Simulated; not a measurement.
Species: Mt. Configuration: [Rn] 5f14 6d7 7s2 (a chosen configuration; the ground configuration is not known). Method: Dirac Kohn-Sham, BLYP, spin-unpolarised, spherical densities, finite nucleus; open shells fill j = l - 1/2 first; Fermi nuclear charge, rms radius 6.02 fm (estimated from 0.836 A^(1/3) + 0.57 fm); computed with a radial shooting solver on a logarithmic mesh with Libxc functionals.

Unscreened Slater integrals over Kohn-Sham orbitals (cm^-1). Large and small components are both included. Empty in this configuration: 7p1/2.

integral,value
"F0(6d5/2,6d5/2)",95428
"F2(6d5/2,6d5/2)",48950
"F4(6d5/2,6d5/2)",32121
"F0(6d5/2,6d3/2)",99829
"F2(6d5/2,6d3/2)",51265
"G2(6d5/2,6d3/2)",50971
"G4(6d5/2,6d3/2)",33582
"F0(6d5/2,7s1/2)",80737
"G2(6d5/2,7s1/2)",31352
"F0(6d5/2,6p3/2)",113410
"F2(6d5/2,6p3/2)",53356
"G1(6d5/2,6p3/2)",59679
"G3(6d5/2,6p3/2)",37176
"F0(6d5/2,7p1/2)",64820
"G3(6d5/2,7p1/2)",14854
"F0(6d3/2,6d3/2)",104880
"F2(6d3/2,6d3/2)",54450
"F0(6d3/2,7s1/2)",83095
"G2(6d3/2,7s1/2)",28239
"F0(6d3/2,6p3/2)",121020
"F2(6d3/2,6p3/2)",59842
"G1(6d3/2,6p3/2)",70832
"G3(6d3/2,6p3/2)",44087
"F0(6d3/2,7p1/2)",66008
"G1(6d3/2,7p1/2)",18546
"F0(7s1/2,7s1/2)",72825
"F0(7s1/2,6p3/2)",89275
"G1(7s1/2,6p3/2)",12083
"F0(7s1/2,7p1/2)",60929
"G1(7s1/2,7p1/2)",37542
"F0(6p3/2,6p3/2)",148470
"F2(6p3/2,6p3/2)",81177
"F0(6p3/2,7p1/2)",68879
"G2(6p3/2,7p1/2)",4163.6
"F0(7p1/2,7p1/2)",53541

Cost: the run behind this took 0.21 s (wall time) on one thread (processor not recorded).
